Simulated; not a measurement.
# Nudged elastic band run: BCl$_{2}$H$_{3}$O$_{2}$

The input (input.yaml):

```yaml
crystal:
  periodic: [false, false, false]
  atoms:
    - { symbol: B, position_ang: [-0.098087, -0.040091, 0.096314] }
    - { symbol: Cl, position_ang: [0.120566, -0.807514, 1.750282] }
    - { symbol: O, position_ang: [0.900665, -0.188208, -0.819201] }
    - { symbol: H, position_ang: [1.74573, -0.390994, -0.406857] }
    - { symbol: Cl, position_ang: [-1.77916, -0.168404, -0.600782] }
    - { symbol: O, position_ang: [-0.092858, 1.654413, 0.581659] }
    - { symbol: H, position_ang: [-0.818584, 2.055939, 0.075347] }
    - { symbol: H, position_ang: [-0.372074, 1.648659, 1.511239] }
basis:
  gaussian: { orbitals: def2-SVP }
hamiltonian:
  xc: pbe0
  dispersion: d4
neb:
  order_check: false
  images: 7
  f_tol: 0.05
  max_iterations: 60
  optimiser: fire
  climbing: true
  final_atoms:
    - { symbol: B, position_ang: [-0.08223471, 0.48180552, -0.49751678] }
    - { symbol: Cl, position_ang: [0.11192236, 0.03680606, 3.10600945] }
    - { symbol: O, position_ang: [1.14643892, -0.05374246, -0.54701305] }
    - { symbol: H, position_ang: [1.21122019, -0.82225173, -1.12161032] }
    - { symbol: Cl, position_ang: [-1.42932685, -0.15683438, -1.47425272] }
    - { symbol: O, position_ang: [-0.28708831, 1.54199187, 0.32983522] }
    - { symbol: H, position_ang: [-1.18700747, 1.88283518, 0.29468799] }
    - { symbol: H, position_ang: [0.12227386, 0.85318994, 2.0978612] }
  initial_path:
    images:
      - { positions_ang: [[-0.098087, -0.040091, 0.096314], [0.120566, -0.807514, 1.750282], [0.900665, -0.188208, -0.819201], [1.74573, -0.390994, -0.406857], [-1.77916, -0.168404, -0.600782], [-0.092858, 1.654413, 0.581659], [-0.818584, 2.055939, 0.075347], [-0.372074, 1.648659, 1.511239]] }
      - { positions_ang: [[-0.07129928, -0.02884933, 0.07061423], [0.09134244, -0.61224663, 1.86353309], [0.98342012, -0.13199675, -0.79143187], [1.69650248, -0.52011448, -0.52405476], [-1.7341713, -0.12896851, -0.68576797], [-0.12835696, 1.64121061, 0.57494592], [-0.90849629, 2.01523512, 0.14216387], [-0.32274321, 1.52952998, 1.53799849]] }
      - { positions_ang: [[-0.04451156, -0.01760766, 0.04491445], [0.06211888, -0.41697926, 1.97678419], [1.06617524, -0.07578549, -0.76366275], [1.64727497, -0.64923497, -0.64125252], [-1.6891826, -0.08953302, -0.77075393], [-0.16385592, 1.62800821, 0.56823285], [-0.99840859, 1.97453123, 0.20898073], [-0.27341242, 1.41040096, 1.56475799]] }
      - { positions_ang: [[-0.01772384, -0.00636599, 0.01921468], [0.03289532, -0.22171189, 2.09003528], [1.14893036, -0.01957424, -0.73589362], [1.59804745, -0.77835545, -0.75845029], [-1.6441939, -0.05009754, -0.8557399], [-0.19935488, 1.61480582, 0.56151977], [-1.08832088, 1.93382735, 0.2757976], [-0.22408164, 1.29127194, 1.59151748]] }
      - { positions_ang: [[0.00906387, 0.00487568, -0.0064851], [0.00367176, -0.02644451, 2.20328638], [1.23168548, 0.03663701, -0.70812449], [1.54881994, -0.90747593, -0.87564805], [-1.5992052, -0.01066205, -0.94072587], [-0.23485384, 1.60160342, 0.55480669], [-1.17823317, 1.89312347, 0.34261446], [-0.17475085, 1.17214291, 1.61827698]] }
      - { positions_ang: [[-0.01376077, 0.12410814, -0.12924302], [0.03073441, -0.01063187, 2.42896714], [1.21037384, 0.01404214, -0.66784663], [1.46442, -0.88616988, -0.93713862], [-1.55673561, -0.04720513, -1.07410758], [-0.24791246, 1.58670053, 0.49856383], [-1.18042675, 1.8905514, 0.33063284], [-0.10049467, 1.09240467, 1.73817303]] }
      - { positions_ang: [[-0.03658542, 0.2433406, -0.25200094], [0.05779706, 0.00518077, 2.65464791], [1.1890622, -0.00855273, -0.62756877], [1.38002007, -0.86486383, -0.99862918], [-1.51426602, -0.08374821, -1.20748929], [-0.26097107, 1.57179765, 0.44232096], [-1.18262032, 1.88797932, 0.31865123], [-0.0262385, 1.01266643, 1.85806909]] }
      - { positions_ang: [[-0.05941006, 0.36257306, -0.37475886], [0.08485971, 0.02099342, 2.88032868], [1.16775056, -0.03114759, -0.58729091], [1.29562013, -0.84355778, -1.06011975], [-1.47179643, -0.1202913, -1.34087101], [-0.27402969, 1.55689476, 0.38607809], [-1.1848139, 1.88540725, 0.30666961], [0.04801768, 0.93292819, 1.97796514]] }
      - { positions_ang: [[-0.08223471, 0.48180552, -0.49751678], [0.11192236, 0.03680606, 3.10600945], [1.14643892, -0.05374246, -0.54701305], [1.21122019, -0.82225173, -1.12161032], [-1.42932685, -0.15683438, -1.47425272], [-0.28708831, 1.54199187, 0.32983522], [-1.18700747, 1.88283518, 0.29468799], [0.12227386, 0.85318994, 2.0978612]] }
```

Command:

```bash
$ dft run input.yaml --threads 2 --pin off --max-ram 3072MiB --backend cpu --events-out ev --progress --plain --runs-dir out
```

Output, in part (warnings, iteration lines, the closing report on the highest movable image, with atoms numbered from 0):

```
NEB end point (image 0): max|allowed force component| = 2.663e-2 eV/Å (the criterion of neb.relax_end_points is 1.000e-2)
NEB end point (image 8): max|allowed force component| = 2.791e-2 eV/Å (the criterion of neb.relax_end_points is 1.000e-2)
NEB iter   1: max|band force component| = 8.868e0 eV/Å  barrier→ = 2.7388 eV  barrier← = 3.1206 eV  Δτ_max = 0.1735 Å  (233 SCF iters)
NEB iter   2: max|band force component| = 7.398e0 eV/Å  barrier→ = 1.6294 eV  barrier← = 2.0112 eV  Δτ_max = 0.0326 Å  (209 SCF iters)
NEB iter   3: max|band force component| = 5.068e0 eV/Å  barrier→ = 1.5165 eV  barrier← = 1.8983 eV  Δτ_max = 0.0564 Å  (208 SCF iters)
NEB iter   4: max|band force component| = 2.823e0 eV/Å  barrier→ = 1.3324 eV  barrier← = 1.7142 eV  Δτ_max = 0.0648 Å  (213 SCF iters)
NEB iter   5: max|band force component| = 3.763e0 eV/Å  barrier→ = 1.1306 eV  barrier← = 1.5125 eV  Δτ_max = 0.0041 Å  (208 SCF iters)
NEB iter   6: max|band force component| = 3.331e0 eV/Å  barrier→ = 1.1207 eV  barrier← = 1.5025 eV  Δτ_max = 0.0078 Å  (164 SCF iters)
NEB iter   7: max|band force component| = 2.546e0 eV/Å  barrier→ = 1.1016 eV  barrier← = 1.4835 eV  Δτ_max = 0.0106 Å  (189 SCF iters)
NEB iter   8: max|band force component| = 1.747e0 eV/Å  barrier→ = 1.0747 eV  barrier← = 1.4565 eV  Δτ_max = 0.0121 Å  (188 SCF iters)
NEB iter   9: max|band force component| = 1.580e0 eV/Å  barrier→ = 1.0413 eV  barrier← = 1.4231 eV  Δτ_max = 0.0121 Å  (204 SCF iters)
NEB iter  10: max|band force component| = 1.377e0 eV/Å  barrier→ = 1.0035 eV  barrier← = 1.3854 eV  Δτ_max = 0.0013 Å  (210 SCF iters)
NEB iter  11: max|band force component| = 1.351e0 eV/Å  barrier→ = 0.9979 eV  barrier← = 1.3798 eV  Δτ_max = 0.0026 Å  (162 SCF iters)
NEB iter  12: max|band force component| = 1.300e0 eV/Å  barrier→ = 0.9870 eV  barrier← = 1.3688 eV  Δτ_max = 0.0039 Å  (168 SCF iters)
NEB iter  13: max|band force component| = 1.225e0 eV/Å  barrier→ = 0.9712 eV  barrier← = 1.3531 eV  Δτ_max = 0.0052 Å  (166 SCF iters)
NEB iter  14: max|band force component| = 1.128e0 eV/Å  barrier→ = 0.9514 eV  barrier← = 1.3333 eV  Δτ_max = 0.0064 Å  (165 SCF iters)
NEB iter  15: max|band force component| = 1.009e0 eV/Å  barrier→ = 0.9285 eV  barrier← = 1.3104 eV  Δτ_max = 0.0075 Å  (168 SCF iters)
NEB iter  16: max|band force component| = 9.256e-1 eV/Å  barrier→ = 0.9036 eV  barrier← = 1.2854 eV  Δτ_max = 0.0094 Å  (190 SCF iters)
NEB iter  17: max|band force component| = 8.210e-1 eV/Å  barrier→ = 0.8748 eV  barrier← = 1.2567 eV  Δτ_max = 0.0115 Å  (206 SCF iters)
NEB iter  18: max|band force component| = 7.725e-1 eV/Å  barrier→ = 0.8433 eV  barrier← = 1.2252 eV  Δτ_max = 0.0138 Å  (199 SCF iters)
NEB iter  19: max|band force component| = 6.527e-1 eV/Å  barrier→ = 0.8103 eV  barrier← = 1.1921 eV  Δτ_max = 0.0161 Å  (200 SCF iters)
NEB iter  20: max|band force component| = 6.473e-1 eV/Å  barrier→ = 0.7770 eV  barrier← = 1.1588 eV  Δτ_max = 0.0183 Å  (216 SCF iters)
NEB iter  21: max|band force component| = 7.679e-1 eV/Å  barrier→ = 0.7446 eV  barrier← = 1.1265 eV  Δτ_max = 0.0198 Å  (212 SCF iters)
NEB iter  22: max|band force component| = 7.908e-1 eV/Å  barrier→ = 0.7140 eV  barrier← = 1.0958 eV  Δτ_max = 0.0229 Å  (213 SCF iters)
NEB iter  23: max|band force component| = 6.931e-1 eV/Å  barrier→ = 0.6853 eV  barrier← = 1.0672 eV  Δτ_max = 0.0263 Å  (213 SCF iters)
NEB iter  24: max|band force component| = 5.322e-1 eV/Å  barrier→ = 0.6586 eV  barrier← = 1.0404 eV  Δτ_max = 0.0309 Å  (214 SCF iters)
NEB iter  25: max|band force component| = 4.488e-1 eV/Å  barrier→ = 0.6338 eV  barrier← = 1.0156 eV  CI = image 4  Δτ_max = 0.0357 Å  (213 SCF iters)
NEB iter  26: max|band force component| = 4.012e-1 eV/Å  barrier→ = 0.6110 eV  barrier← = 0.9928 eV  CI = image 4  Δτ_max = 0.0408 Å  (210 SCF iters)
NEB iter  27: max|band force component| = 5.094e-1 eV/Å  barrier→ = 0.5904 eV  barrier← = 0.9723 eV  CI = image 4  Δτ_max = 0.0442 Å  (209 SCF iters)
NEB iter  28: max|band force component| = 3.523e-1 eV/Å  barrier→ = 0.5769 eV  barrier← = 0.9587 eV  CI = image 4  Δτ_max = 0.0037 Å  (209 SCF iters)
NEB iter  29: max|band force component| = 2.733e-1 eV/Å  barrier→ = 0.5731 eV  barrier← = 0.9550 eV  CI = image 4  Δτ_max = 0.0064 Å  (167 SCF iters)
NEB iter  30: max|band force component| = 2.176e-1 eV/Å  barrier→ = 0.5672 eV  barrier← = 0.9490 eV  CI = image 4  Δτ_max = 0.0084 Å  (188 SCF iters)
NEB iter  31: max|band force component| = 1.901e-1 eV/Å  barrier→ = 0.5611 eV  barrier← = 0.9430 eV  CI = image 4  Δτ_max = 0.0095 Å  (205 SCF iters)
NEB iter  32: max|band force component| = 2.154e-1 eV/Å  barrier→ = 0.5568 eV  barrier← = 0.9386 eV  CI = image 4  Δτ_max = 0.0110 Å  (211 SCF iters)
NEB iter  33: max|band force component| = 2.104e-1 eV/Å  barrier→ = 0.5547 eV  barrier← = 0.9366 eV  CI = image 4  Δτ_max = 0.0123 Å  (210 SCF iters)
NEB iter  34: max|band force component| = 2.028e-1 eV/Å  barrier→ = 0.5541 eV  barrier← = 0.9360 eV  CI = image 4  Δτ_max = 0.0020 Å  (208 SCF iters)
NEB iter  35: max|band force component| = 1.634e-1 eV/Å  barrier→ = 0.5534 eV  barrier← = 0.9352 eV  CI = image 4  Δτ_max = 0.0036 Å  (158 SCF iters)
NEB iter  36: max|band force component| = 1.143e-1 eV/Å  barrier→ = 0.5522 eV  barrier← = 0.9340 eV  CI = image 4  Δτ_max = 0.0043 Å  (166 SCF iters)
NEB iter  37: max|band force component| = 1.237e-1 eV/Å  barrier→ = 0.5511 eV  barrier← = 0.9329 eV  CI = image 4  Δτ_max = 0.0049 Å  (167 SCF iters)
NEB iter  38: max|band force component| = 1.274e-1 eV/Å  barrier→ = 0.5503 eV  barrier← = 0.9321 eV  CI = image 4  Δτ_max = 0.0058 Å  (163 SCF iters)
NEB iter  39: max|band force component| = 1.237e-1 eV/Å  barrier→ = 0.5499 eV  barrier← = 0.9317 eV  CI = image 4  Δτ_max = 0.0068 Å  (162 SCF iters)
NEB iter  40: max|band force component| = 1.146e-1 eV/Å  barrier→ = 0.5495 eV  barrier← = 0.9313 eV  CI = image 4  Δτ_max = 0.0086 Å  (162 SCF iters)
NEB iter  41: max|band force component| = 1.009e-1 eV/Å  barrier→ = 0.5489 eV  barrier← = 0.9307 eV  CI = image 4  Δτ_max = 0.0106 Å  (170 SCF iters)
NEB iter  42: max|band force component| = 8.733e-2 eV/Å  barrier→ = 0.5479 eV  barrier← = 0.9297 eV  CI = image 4  Δτ_max = 0.0128 Å  (176 SCF iters)
NEB iter  43: max|band force component| = 9.214e-2 eV/Å  barrier→ = 0.5466 eV  barrier← = 0.9285 eV  CI = image 4  Δτ_max = 0.0149 Å  (185 SCF iters)
NEB iter  44: max|band force component| = 9.724e-2 eV/Å  barrier→ = 0.5459 eV  barrier← = 0.9277 eV  CI = image 4  Δτ_max = 0.0167 Å  (201 SCF iters)
NEB iter  45: max|band force component| = 7.907e-2 eV/Å  barrier→ = 0.5457 eV  barrier← = 0.9276 eV  CI = image 4  Δτ_max = 0.0023 Å  (207 SCF iters)
NEB iter  46: max|band force component| = 1.792e-1 eV/Å  barrier→ = 0.5454 eV  barrier← = 0.9272 eV  CI = image 4  Δτ_max = 0.0013 Å  (162 SCF iters)
NEB iter  47: max|band force component| = 5.000e-2 eV/Å  barrier→ = 0.5453 eV  barrier← = 0.9272 eV  CI = image 4  Δτ_max = 0.0016 Å  (138 SCF iters)
NEB iter  48: max|band force component| = 1.032e-1 eV/Å  barrier→ = 0.5452 eV  barrier← = 0.9271 eV  CI = image 4  Δτ_max = 0.0002 Å  (143 SCF iters)
NEB iter  49: max|band force component| = 8.609e-2 eV/Å  barrier→ = 0.5452 eV  barrier← = 0.9271 eV  CI = image 4  Δτ_max = 0.0003 Å  (127 SCF iters)
NEB iter  50: max|band force component| = 5.677e-2 eV/Å  barrier→ = 0.5452 eV  barrier← = 0.9271 eV  CI = image 4  Δτ_max = 0.0004 Å  (131 SCF iters)
NEB iter  51: max|band force component| = 3.936e-2 eV/Å  barrier→ = 0.5452 eV  barrier← = 0.9270 eV  CI = image 4  Δτ_max = 0.0000 Å  (320 SCF iters)
Total energy: -29843.21925786 eV, -1096.7180792659 hartree
Atom 0 at    -0.017810     0.305652    -0.064225 Å, force     0.000072     0.006617    -0.020530 eV/Å
Atom 1 at    -0.069974    -0.291766     2.144454 Å, force     0.009281    -0.013265    -0.003182 eV/Å
Atom 2 at     1.221810     0.063742    -0.524007 Å, force     0.013775    -0.004696     0.023883 eV/Å
Atom 3 at     1.335634    -0.821701    -0.881880 Å, force    -0.007830     0.009282    -0.020059 eV/Å
Atom 4 at    -1.490391    -0.365729    -0.821165 Å, force    -0.010807    -0.005569     0.014859 eV/Å
Atom 5 at    -0.170747     1.687009     0.473735 Å, force     0.002034    -0.012553     0.004573 eV/Å
Atom 6 at    -1.073558     2.006961     0.328994 Å, force     0.012568     0.000638    -0.025734 eV/Å
Atom 7 at    -0.128766     1.179632     1.532095 Å, force    -0.019093     0.019546     0.026190 eV/Å
Dipole moment:    -0.162924     0.305895    -0.325177 e Å
```

It converged. Another band between the same ends (7 images) ends at a top of the same energy, where a vibrational analysis finds 1 clearly imaginary mode. The orbitals stay closed-shell, which can raise the energy where a bond breaks towards radicals; this wasn't checked here.

Final band (atoms are numbered from 1 in the order of the input):

| image | path coordinate (Å) | energy (kJ/mol) | B1–Cl2 (Å) | O6–H8 (Å) | Cl2–H8 (Å) |
| --- | --- | --- | --- | --- | --- |
| 0 | 0.00 | 0.0 | 1.84 | 0.97 | 2.52 |
| 1 | 0.48 | 3.0 | 1.85 | 0.97 | 2.46 |
| 2 | 0.96 | 3.9 | 1.86 | 0.97 | 2.41 |
| 3 | 1.43 | 15.5 | 1.95 | 1.00 | 2.01 |
| 4 | 1.90 | 52.6 | 2.29 | 1.17 | 1.59 |
| 5 | 2.34 | -0.9 | 2.67 | 1.58 | 1.35 |
| 6 | 2.79 | -31.1 | 3.09 | 1.88 | 1.30 |
| 7 | 3.24 | -36.0 | 3.38 | 1.92 | 1.30 |
| 8 | 3.69 | -36.8 | 3.64 | 1.94 | 1.30 |

Run time: 20 min on 2 threads of Arm Neoverse N1, on a shared host, peak memory 0.19 GiB.
